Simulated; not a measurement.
**Nudged elastic band run: ClH₇SiSn**

input.yaml

```yaml
crystal:
  periodic: [false, false, false]
  atoms:
    - { symbol: Sn, position_ang: [0.393755, -0.082806, -0.067732] }
    - { symbol: Cl, position_ang: [1.120861, 0.113916, 2.150615] }
    - { symbol: H, position_ang: [1.78483, 0.201166, -1.019671] }
    - { symbol: H, position_ang: [-0.81387, 1.11241, -0.273251] }
    - { symbol: H, position_ang: [-0.217852, -1.670161, -0.221467] }
    - { symbol: Si, position_ang: [-3.167611, 0.065927, 1.338183] }
    - { symbol: H, position_ang: [-3.115341, -0.710745, 0.059255] }
    - { symbol: H, position_ang: [-4.303988, -0.43008, 2.173288] }
    - { symbol: H, position_ang: [-3.363735, 1.515783, 1.024058] }
    - { symbol: H, position_ang: [-1.874549, -0.115409, 2.071924] }
basis:
  gaussian: { orbitals: def2-mTZVP }
hamiltonian:
  xc: lda
neb:
  order_check: false
  images: 9
  f_tol: 0.03
  max_iterations: 60
  final_atoms:
    - { symbol: Sn, position_ang: [-0.48258893, 0.04058117, -0.43447082] }
    - { symbol: Cl, position_ang: [0.18788525, -0.75571619, 3.12231071] }
    - { symbol: H, position_ang: [0.66133074, 1.1323629, 0.21414902] }
    - { symbol: H, position_ang: [-0.73482825, 0.41676843, -2.09016693] }
    - { symbol: H, position_ang: [0.09568513, -1.56355362, -0.31369105] }
    - { symbol: Si, position_ang: [-2.70672101, 0.26785268, 0.77008861] }
    - { symbol: H, position_ang: [-3.74158508, -0.66717154, 0.22471344] }
    - { symbol: H, position_ang: [-2.5493729, -0.08342265, 2.23535091] }
    - { symbol: H, position_ang: [-3.23037786, 1.67077041, 0.7294835] }
    - { symbol: H, position_ang: [-1.0569271, -0.45847059, 2.77743462] }
  initial_path:
    images:
      - { positions_ang: [[0.393755, -0.082806, -0.067732], [1.120861, 0.113916, 2.150615], [1.78483, 0.201166, -1.019671], [-0.81387, 1.11241, -0.273251], [-0.217852, -1.670161, -0.221467], [-3.167611, 0.065927, 1.338183], [-3.115341, -0.710745, 0.059255], [-4.303988, -0.43008, 2.173288], [-3.363735, 1.515783, 1.024058], [-1.874549, -0.115409, 2.071924]] }
      - { positions_ang: [[0.31324391, -0.06586654, -0.05743595], [0.90153341, 0.09847455, 2.2691582], [1.75284267, 0.16251624, -0.93880991], [-0.82047592, 1.17144041, -0.33928985], [-0.33896018, -1.62247244, -0.2907543], [-3.06511985, 0.05102832, 1.25026283], [-3.18135659, -0.75569338, 0.06614583], [-3.98038384, -0.4301197, 2.19782679], [-3.33415137, 1.4795476, 0.97599219], [-1.80467223, -0.08885406, 2.10210617]] }
      - { positions_ang: [[0.23273282, -0.04892709, -0.04713991], [0.68220581, 0.08303311, 2.38770141], [1.72085534, 0.12386647, -0.85794882], [-0.82708184, 1.23047082, -0.4053287], [-0.46006835, -1.57478389, -0.3600416], [-2.9626287, 0.03612963, 1.16234266], [-3.24737218, -0.80064176, 0.07303666], [-3.65677969, -0.43015939, 2.22236558], [-3.30456774, 1.4433122, 0.92792638], [-1.73479547, -0.06229911, 2.13228833]] }
      - { positions_ang: [[0.15222173, -0.03198763, -0.03684386], [0.46287822, 0.06759166, 2.50624461], [1.688868, 0.08521671, -0.77708772], [-0.83368776, 1.28950123, -0.47136754], [-0.58117653, -1.52709533, -0.4293289], [-2.86013755, 0.02123095, 1.07442249], [-3.31338778, -0.84559014, 0.07992748], [-3.33317553, -0.43019909, 2.24690438], [-3.27498411, 1.40707681, 0.87986057], [-1.6649187, -0.03574417, 2.1624705]] }
      - { positions_ang: [[0.07171065, -0.01504818, -0.02654782], [0.24355062, 0.05215022, 2.62478782], [1.65688067, 0.04656695, -0.69622663], [-0.84029367, 1.34853163, -0.53740639], [-0.7022847, -1.47940677, -0.4986162], [-2.7576464, 0.00633226, 0.98650232], [-3.37940337, -0.89053852, 0.08681831], [-3.00957138, -0.43023878, 2.27144317], [-3.24540048, 1.37084141, 0.83179476], [-1.59504194, -0.00918923, 2.19265266]] }
      - { positions_ang: [[-0.00880044, 0.00189128, -0.01625177], [0.02422303, 0.03670877, 2.74333102], [1.62489334, 0.00791718, -0.61536554], [-0.84689959, 1.40756204, -0.60344524], [-0.82339288, -1.43171822, -0.5679035], [-2.65515525, -0.00856642, 0.89858215], [-3.44541896, -0.93548689, 0.09370914], [-2.68596722, -0.43027848, 2.29598196], [-3.21581685, 1.33460601, 0.78372895], [-1.52516517, 0.01736571, 2.22283483]] }
      - { positions_ang: [[-0.10355814, 0.00962926, -0.09989558], [0.05695547, -0.12177622, 2.81912696], [1.43218082, 0.23280633, -0.44946263], [-0.82448532, 1.20940332, -0.90078958], [-0.63957727, -1.4580853, -0.51706101], [-2.66546841, 0.0467174, 0.87288344], [-3.50465218, -0.88182382, 0.11991], [-2.65864835, -0.36090731, 2.28385575], [-3.21872905, 1.40183889, 0.77287986], [-1.43151756, -0.07780155, 2.33375479]] }
      - { positions_ang: [[-0.19831584, 0.01736724, -0.18353939], [0.08968792, -0.28026121, 2.8949229], [1.2394683, 0.45769547, -0.28355971], [-0.80207106, 1.0112446, -1.19813392], [-0.45576167, -1.48445238, -0.46621852], [-2.67578156, 0.10200122, 0.84718473], [-3.56388541, -0.82816075, 0.14611086], [-2.63132949, -0.29153615, 2.27172954], [-3.22164126, 1.46907177, 0.76203077], [-1.33786995, -0.17296881, 2.44467475]] }
      - { positions_ang: [[-0.29307354, 0.02510522, -0.2671832], [0.12242036, -0.4387462, 2.97071883], [1.04675578, 0.68258462, -0.1176568], [-0.77965679, 0.81308587, -1.49547825], [-0.27194607, -1.51081946, -0.41537603], [-2.68609471, 0.15728504, 0.82148603], [-3.62311863, -0.77449768, 0.17231172], [-2.60401063, -0.22216498, 2.25960333], [-3.22455346, 1.53630465, 0.75118168], [-1.24422233, -0.26813607, 2.55559471]] }
      - { positions_ang: [[-0.38783123, 0.03284319, -0.35082701], [0.15515281, -0.5972312, 3.04651477], [0.85404326, 0.90747376, 0.04824611], [-0.75724252, 0.61492715, -1.79282259], [-0.08813047, -1.53718654, -0.36453354], [-2.69640786, 0.21256886, 0.79578732], [-3.68235185, -0.72083461, 0.19851258], [-2.57669176, -0.15279382, 2.24747712], [-3.22746566, 1.60353753, 0.74033259], [-1.15057472, -0.36330333, 2.66651467]] }
      - { positions_ang: [[-0.48258893, 0.04058117, -0.43447082], [0.18788525, -0.75571619, 3.12231071], [0.66133074, 1.1323629, 0.21414902], [-0.73482825, 0.41676843, -2.09016693], [0.09568513, -1.56355362, -0.31369105], [-2.70672101, 0.26785268, 0.77008861], [-3.74158508, -0.66717154, 0.22471344], [-2.5493729, -0.08342265, 2.23535091], [-3.23037786, 1.67077041, 0.7294835], [-1.0569271, -0.45847059, 2.77743462]] }
```

Run as:

```bash
$ dft run input.yaml --threads 4 --pin off --max-ram 5120MiB --backend cpu --events-out ev --progress --plain --runs-dir out
```

Output, in part (warnings, iteration lines, the closing report on the highest movable image, with atoms numbered from 0):

```
NEB end point (image 0): max|allowed force component| = 2.245e-2 eV/Å (the criterion of neb.relax_end_points is 1.000e-2)
NEB end point (image 10): max|allowed force component| = 2.551e-2 eV/Å (the criterion of neb.relax_end_points is 1.000e-2)
NEB iter   1: max|band force component| = 4.249e0 eV/Å  barrier→ = 3.4362 eV  barrier← = 2.9336 eV  Δτ_max = 0.2000 Å  (290 SCF iters)
NEB iter   2: max|band force component| = 1.713e0 eV/Å  barrier→ = 2.6135 eV  barrier← = 2.1109 eV  Δτ_max = 0.2000 Å  (259 SCF iters)
NEB iter   3: max|band force component| = 1.379e0 eV/Å  barrier→ = 2.1114 eV  barrier← = 1.6088 eV  Δτ_max = 0.2000 Å  (249 SCF iters)
NEB iter   4: max|band force component| = 2.022e0 eV/Å  barrier→ = 1.7317 eV  barrier← = 1.2291 eV  Δτ_max = 0.1004 Å  (240 SCF iters)
NEB iter   5: max|band force component| = 6.331e-1 eV/Å  barrier→ = 1.5821 eV  barrier← = 1.0795 eV  CI = image 5  Δτ_max = 0.2000 Å  (239 SCF iters)
NEB iter   6: max|band force component| = 1.072e0 eV/Å  barrier→ = 1.7996 eV  barrier← = 1.2970 eV  CI = image 5  Δτ_max = 0.1029 Å  (243 SCF iters)
NEB iter   7: max|band force component| = 6.141e-1 eV/Å  barrier→ = 1.8290 eV  barrier← = 1.3264 eV  CI = image 5  Δτ_max = 0.1710 Å  (240 SCF iters)
NEB iter   8: max|band force component| = 1.761e-1 eV/Å  barrier→ = 1.8012 eV  barrier← = 1.2986 eV  CI = image 5  Δτ_max = 0.1978 Å  (240 SCF iters)
NEB iter   9: max|band force component| = 1.828e-1 eV/Å  barrier→ = 1.7930 eV  barrier← = 1.2904 eV  CI = image 5  Δτ_max = 0.0876 Å  (236 SCF iters)
NEB iter  10: max|band force component| = 1.455e-1 eV/Å  barrier→ = 1.7870 eV  barrier← = 1.2844 eV  CI = image 5  Δτ_max = 0.1003 Å  (238 SCF iters)
NEB iter  11: max|band force component| = 4.089e-1 eV/Å  barrier→ = 1.7735 eV  barrier← = 1.2709 eV  CI = image 5  Δτ_max = 0.0501 Å  (231 SCF iters)
NEB iter  12: max|band force component| = 1.858e-1 eV/Å  barrier→ = 1.7660 eV  barrier← = 1.2634 eV  CI = image 5  Δτ_max = 0.1004 Å  (232 SCF iters)
NEB iter  13: max|band force component| = 9.738e-2 eV/Å  barrier→ = 1.7508 eV  barrier← = 1.2482 eV  CI = image 5  Δτ_max = 0.1005 Å  (231 SCF iters)
NEB iter  14: max|band force component| = 1.418e-1 eV/Å  barrier→ = 1.7360 eV  barrier← = 1.2334 eV  CI = image 5  Δτ_max = 0.0502 Å  (231 SCF iters)
NEB iter  15: max|band force component| = 1.309e-1 eV/Å  barrier→ = 1.7288 eV  barrier← = 1.2263 eV  CI = image 5  Δτ_max = 0.0501 Å  (236 SCF iters)
NEB iter  16: max|band force component| = 9.613e-2 eV/Å  barrier→ = 1.7218 eV  barrier← = 1.2192 eV  CI = image 5  Δτ_max = 0.0502 Å  (237 SCF iters)
NEB iter  17: max|band force component| = 8.441e-2 eV/Å  barrier→ = 1.7150 eV  barrier← = 1.2124 eV  CI = image 5  Δτ_max = 0.0501 Å  (236 SCF iters)
NEB iter  18: max|band force component| = 7.638e-2 eV/Å  barrier→ = 1.7086 eV  barrier← = 1.2060 eV  CI = image 5  Δτ_max = 0.0501 Å  (234 SCF iters)
NEB iter  19: max|band force component| = 7.176e-2 eV/Å  barrier→ = 1.7025 eV  barrier← = 1.1999 eV  CI = image 5  Δτ_max = 0.0501 Å  (236 SCF iters)
NEB iter  20: max|band force component| = 8.070e-2 eV/Å  barrier→ = 1.6968 eV  barrier← = 1.1942 eV  CI = image 5  Δτ_max = 0.0250 Å  (237 SCF iters)
NEB iter  21: max|band force component| = 7.744e-2 eV/Å  barrier→ = 1.6940 eV  barrier← = 1.1914 eV  CI = image 5  Δτ_max = 0.0250 Å  (236 SCF iters)
NEB iter  22: max|band force component| = 8.309e-2 eV/Å  barrier→ = 1.6913 eV  barrier← = 1.1888 eV  CI = image 5  Δτ_max = 0.0250 Å  (243 SCF iters)
NEB iter  23: max|band force component| = 9.912e-2 eV/Å  barrier→ = 1.6888 eV  barrier← = 1.1862 eV  CI = image 5  Δτ_max = 0.0501 Å  (240 SCF iters)
NEB iter  24: max|band force component| = 9.667e-2 eV/Å  barrier→ = 1.6841 eV  barrier← = 1.1815 eV  CI = image 5  Δτ_max = 0.1003 Å  (234 SCF iters)
NEB iter  25: max|band force component| = 1.204e-1 eV/Å  barrier→ = 1.6762 eV  barrier← = 1.1736 eV  CI = image 5  Δτ_max = 0.1003 Å  (234 SCF iters)
NEB iter  26: max|band force component| = 9.990e-2 eV/Å  barrier→ = 1.6715 eV  barrier← = 1.1689 eV  CI = image 5  Δτ_max = 0.1002 Å  (233 SCF iters)
NEB iter  27: max|band force component| = 9.398e-2 eV/Å  barrier→ = 1.6690 eV  barrier← = 1.1664 eV  CI = image 5  Δτ_max = 0.0995 Å  (232 SCF iters)
NEB iter  28: max|band force component| = 9.996e-2 eV/Å  barrier→ = 1.6675 eV  barrier← = 1.1649 eV  CI = image 5  Δτ_max = 0.0499 Å  (234 SCF iters)
NEB iter  29: max|band force component| = 7.865e-2 eV/Å  barrier→ = 1.6668 eV  barrier← = 1.1642 eV  CI = image 5  Δτ_max = 0.0498 Å  (237 SCF iters)
NEB iter  30: max|band force component| = 6.571e-2 eV/Å  barrier→ = 1.6663 eV  barrier← = 1.1637 eV  CI = image 5  Δτ_max = 0.0498 Å  (239 SCF iters)
NEB iter  31: max|band force component| = 6.031e-2 eV/Å  barrier→ = 1.6659 eV  barrier← = 1.1633 eV  CI = image 5  Δτ_max = 0.0991 Å  (220 SCF iters)
NEB iter  32: max|band force component| = 3.514e-2 eV/Å  barrier→ = 1.6656 eV  barrier← = 1.1630 eV  CI = image 5  Δτ_max = 0.0775 Å  (220 SCF iters)
NEB iter  33: max|band force component| = 2.892e-2 eV/Å  barrier→ = 1.6654 eV  barrier← = 1.1628 eV  CI = image 5  Δτ_max = 0.0000 Å  (453 SCF iters)
Total energy: -26260.74549829 eV, -965.0645968897 hartree
Atom 0 at    -0.205740    -0.072007    -0.107102 Å, force     0.000431     0.000553    -0.000182 eV/Å
Atom 1 at     0.262572    -0.935023     2.501186 Å, force     0.000052    -0.001516    -0.000724 eV/Å
Atom 2 at     1.022991     1.064776     0.197583 Å, force    -0.001217     0.001329     0.000698 eV/Å
Atom 3 at    -1.311491     0.614691    -1.265566 Å, force    -0.000851    -0.002155    -0.000325 eV/Å
Atom 4 at     0.166359    -1.662047    -0.583530 Å, force     0.002001     0.000395     0.000163 eV/Å
Atom 5 at    -2.731933     0.239284     1.190125 Å, force    -0.000737    -0.004437     0.000463 eV/Å
Atom 6 at    -3.430063    -0.596160     0.165208 Å, force    -0.000581     0.001843     0.001211 eV/Å
Atom 7 at    -3.314939    -0.021075     2.546243 Å, force     0.000842     0.001373    -0.000963 eV/Å
Atom 8 at    -2.838832     1.691732     0.854346 Å, force     0.001358     0.002566    -0.000385 eV/Å
Atom 9 at    -1.176424    -0.324171     1.736709 Å, force    -0.001298     0.000049     0.000042 eV/Å
Dipole moment:    -0.287091     0.248103    -0.607588 e Å
```

The forces met the threshold. A vibrational analysis at the climbing image gives one clearly imaginary mode, 742i cm⁻¹: a first-order saddle point. The orbitals stay closed-shell, which can raise the energy where a bond breaks towards radicals; this wasn't checked here.

Final band (atoms are numbered from 1 in the order of the input):

```csv
image,path coordinate (Å),energy (eV),Sn1–Cl2 (Å),Si6–H10 (Å),Sn1–Si6 (Å)
0,0.00,0.00,2.34,1.50,3.83
1,0.92,0.01,2.34,1.50,3.97
2,1.84,0.01,2.34,1.50,4.10
3,2.76,0.13,2.35,1.49,3.79
4,3.68,0.70,2.43,1.50,3.33
5,4.60,1.67,2.79,1.74,2.86
6,5.03,1.28,2.99,2.02,2.70
7,5.46,0.86,3.24,2.26,2.60
8,5.89,0.65,3.46,2.44,2.56
9,6.32,0.55,3.58,2.56,2.54
10,6.75,0.50,3.71,2.70,2.54
```

Time of the run: 3.3 min on 4 threads of Arm Neoverse V1, with other jobs on the host, peak memory 0.16 GiB.
